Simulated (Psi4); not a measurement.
Psi4 was given this input:
```
memory 2 GB

molecule {
0 1
C     0.00000000    0.00000000   -0.00000000
F     0.76156680    0.76669051    0.74768414
F    -0.74940203   -0.75691441    0.76961488
F    -0.76791520    0.75064431   -0.75740957
F     0.75575043   -0.76042041   -0.75988945
}

set {
  basis cc-pvdz
  freeze_core true
}

energy('mp4')
print_variables()
```

Task: Predict the number of basis functions from MP4/cc-pVDZ (Psi4).

Result: 70

Task: What MP2 correlation energy does MP4/cc-pVDZ give?

Result: -0.8683 Eh

Task: What is the computed total energy (MP4/cc-pVDZ)?

Result: -436.564413 Ha

Task: Give the nuclear repulsion energy at the level MP4/cc-pVDZ.

Result: 206.8294 Eh
